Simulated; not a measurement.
The numbers below are computed, except where a source is named.
Question: Code: a radial shooting solver on a logarithmic mesh with Libxc functionals. Model: scalar-relativistic Kohn-Sham, LB94 model potential, spin-unpolarised, spherical densities, finite nucleus; Fermi nuclear charge, rms radius of each element as measured or else 0.836 A^(1/3) + 0.57 fm. Response by self-consistent Sternheimer equations with the Hartree and adiabatic LDA kernel, the relativistic mass of each level held fixed and spin-orbit coupling left out. For heavy and open-shell atoms this level of theory can miss by tens of per cent. Rank As, W, Nd3+, He, Eu, U+, Zr+, Mn (NIST ground configurations) by static dipole polarisability, largest first.

Answer: Eu 129.3, U+ 66.61, W 54.23, Mn 49.69, Zr+ 43.63, As 30.23, Nd3+ 6.861, He 1.390 bohr^3.

Time and hardware: 8 timed runs behind this needed 0.08 to 1.2 s of wall time each (median 0.74 s), on one thread (processor not recorded).
